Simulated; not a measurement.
Saddle point of CH10OSi2, closed shell (Si₂H₆O ([SiH3][O][SiH3]) + CH₄ → CH₈OSi₂ ([CH3][SiH2][O][SiH3]) + H₂; bonds formed: Si1–C8, H2–H7; bonds broken: Si1–H2, H7–C8), PBE0-D4/def2-TZVP structure:

Si1  (-0.234, 0.805, 0.181)
H2  (1.082, -0.305, 0.003)
O3  (-0.967, -0.383, 1.054)
Si4  (-0.408, -1.772, 1.744)
H5  (-1.486, 1.523, -0.200)
H6  (0.678, 1.750, 0.861)
H7  (0.842, 0.241, -0.915)
C8  (0.320, 1.085, -1.891)
H9  (0.779, -1.513, 2.600)
H10  (-1.510, -2.311, 2.578)
H11  (-0.047, -2.769, 0.703)
H12  (0.270, 2.173, -1.861)
H13  (-0.545, 0.676, -2.415)
H14  (1.227, 0.799, -2.441)
(Å)

Energies are electronic, without zero-point energy. Barriers and step energies count from the start structure reached by relaxing down the imaginary mode; all methods use the PBE0-D4 structures, on which another method's saddle can fall below an end. Program: an electronic-structure code. Basis: def2-TZVPP, with def2-QZVPP for the basis limit. Cores are frozen in the correlated methods. B3LYP uses VWN-RPA correlation. Extrapolation: Hartree–Fock as exp(−7.88 √X), correlation as X^−2.97.

```csv
method,barrier (kcal/mol),step energy (kcal/mol)
SPW92,53.54,3.33
PBE-D4,62.72,3.83
BLYP-D4,70.21,4.73
r2SCAN-D4,66.84,4.11
B97M-V,69.32,5.18
PBE0-D4,67.63,4.43
B3LYP-D4,73.62,5.29
r2SCAN0-D4,70.27,4.55
BHLYP-D4,79.68,6.20
CAM-B3LYP-D4,75.54,5.69
wB97X-V,74.26,4.98
wB97M-V,72.49,4.37
B2PLYP,75.75,6.02
PBE-QIDH,?,4.91
RPA on PBE,?,5.81
HF,96.23,9.75
MP2,?,4.21
CCSD,78.27,6.06
CCSD(T),74.95,5.23
```

**Question.** Fill in the withheld barriers. (Judge from chemistry; the value comes from the calculation.)

**Answer.** The calculation gives: PBE-QIDH 72.09; MP2 73.68; RPA on PBE 75.68 kcal/mol. Each is the energy of the saddle less that of the start structure, by the same method.

For comparison, the barrier by CCSD(T) at an estimated basis limit (MP2 extrapolated from triple and quadruple zeta, plus CCSD(T) − MP2 in triple zeta) is 73.90 kcal/mol.

The T1 diagnostic stays at or below 0.012.

Labels in which every atom is bracketed show which atoms are joined, not bond orders.

For scale, one of the runs: CCSD(T)/def2-TZVPP, 286 basis functions, launched by `dft run in.yaml --threads 8 --pin off --events-out ev --progress --plain --max-ram 19148MiB`. Time: 110 s of wall clock on 8 CPU threads of an Arm Neoverse V1; the host was shared. Peak host memory: 8.3 GiB.
